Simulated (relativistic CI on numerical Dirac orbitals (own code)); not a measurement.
# What each ingredient does to the levels of At55+

Base calculation: Dirac-Coulomb-Breit CI, KLI orbitals optimised for each configuration, model QED (radiative potential, 1s self-energy scaled to tabulated hydrogen-like ionisation energies), unscaled Slater integrals.

Configuration list (outside the closed core [Ar]): 3d10.4s2, 3d10.4s.4p, 3d10.4p2, 3d10.4s.4d, 3d10.4s.4f, 3d10.4d2, 3d10.4p.4d, 3d10.4f2, 3d10.4p.4f, 3d10.4d.4f, 3d10.4s.5s, 3d10.4s.5p, 3d10.4s.5d, 3d10.4s.5f, 3d10.4s.5g, 3d10.4s.6s, 3d10.4s.6p, 3d10.4s.6d, 3d10.4s.6f, 3d9.4s2.4p, 3d10.4s.7s, 3d9.4s2.4d, 3d9.4s2.4f, 3d9.4s2.5s, 3d9.4s2.5p, 3d9.4s2.5d. Double excitations out of closed p, d and f shells are left out; levels of such configurations are missing from the list, as are those of other unlisted configurations, and high levels can miss mixing partners. These lack a partner that the ground configuration has and come out too high: 3d9.4s2.4p, 3d9.4s2.4d, 3d9.4s2.4f, 3d9.4s2.5s, 3d9.4s2.5p.

The lowest level and the first level of each name with at least 55 % of one term (blank where a level has no safe partner in the second run):

```
           Level  Base (eV)  Shift (eV)
   3d10.4s2 1S_0      0.000       0.000
3d10.4s.4p 3P°_0    112.096      -1.986
3d10.4s.4p 3P°_1    121.523      -1.343
   3d10.4p2 3P_0    256.249      -2.466
3d10.4s.4p 3P°_2    321.190      -1.940
3d10.4s.4p 1P°_1    342.329      -0.123
   3d10.4p2 3P_1    457.058      -1.892
   3d10.4p2 1D_2    458.639      +2.275
 3d10.4s.4d 3D_1    519.503      -1.952
 3d10.4s.4d 3D_2    525.066      -2.779
 3d10.4s.4d 3D_3    563.006      -1.866
 3d10.4s.4d 1D_2    573.269      -2.123
3d10.4p.4d 3F°_2    637.451      -1.820
   3d10.4p2 3P_2    670.464      -3.365
```

At this charge energies of transitions that change n are usually good to better than 1 %, and those within a shell (Δn = 0) to a few per cent.

(1) One thing was changed in a second run, which moved the levels as shown. Which?
A. configuration mixing switched off
B. valence Slater integrals scaled by 0.9
C. QED terms removed
D. Breit term removed

## Answers

(1) A. Configuration mixing switched off. Without mixing, levels that were pushed by configurations of the same parity and J return to their single-configuration places.

LS names give the leading component of a level, which can be under half, so a name can repeat, a term be missing and a line seem to break the LS rules.

Two timed runs behind this took 2.8 s of wall time each, on one thread of Intel Xeon Platinum 8259CL (Skylake/Cascade Lake). The hosts were shared, so the times are rough.
